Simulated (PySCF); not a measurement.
## Distorted geometries of [Ra(NH3)]2+

[Ra(NH3)]2+ (singlet). PySCF 2.14.0, RKS TPSS, Ra CRENBL with ECP78, N def2-SVP, H def2-SVP; non-relativistic Hamiltonian with scalar-relativistic core potentials where named; density fitting; no spin-orbit coupling. Relaxed geometry:

```xyz
5

Ra    0.0000    0.0000   -0.2096
N     0.0000    0.0000    2.6482
H     0.9349    0.0000    3.0928
H    -0.4675    0.8096    3.0928
H    -0.4674   -0.8096    3.0928
```

**Question.** Order these distorted geometries by energy above the relaxed one, lowest first.
A.
```xyz
5

Ra   -0.1658    0.1514   -0.1281
N     0.0746    0.0817    2.7235
H     1.1006   -0.0172    3.0727
H    -0.3183    0.6679    3.0150
H    -0.6911   -0.8839    3.0338
```
B.
```xyz
5

Ra    0.1205    0.0305   -0.2005
N    -0.0409    0.0269    2.6062
H     0.9249   -0.0077    3.1085
H    -0.4910    0.7724    3.0058
H    -0.5135   -0.8220    3.1969
```
C.
```xyz
5

Ra    0.2516   -0.1547   -0.0614
N    -0.0274   -0.0873    2.5515
H     0.8182    0.1801    3.0949
H    -0.5818    0.7543    3.1780
H    -0.4607   -0.6923    2.9540
```

**Answer.** B (0.39 eV), C (1.84 eV), A (3.77 eV).

**Question.** Which forces (eV/Å) act in the one that lies 1.84 eV up?

**Answer.** 
```
Ra    0.08  -0.01  -1.21
N     4.99  14.09  -2.94
H     0.43  -1.20  -0.12
H     0.93  -1.74  -2.55
H    -6.42 -11.15   6.81
```
Forces carry noise of the integration grid, about 0.01 to 0.03 eV/Å.

No frequency check is given that shows the relaxed geometry to be a minimum.

Run times: 4 timed runs behind this (inputs of 5 atoms) took 1.7 to 7.5 s of wall time each, on 2 threads of Arm Neoverse V1. The hosts were shared with other jobs.
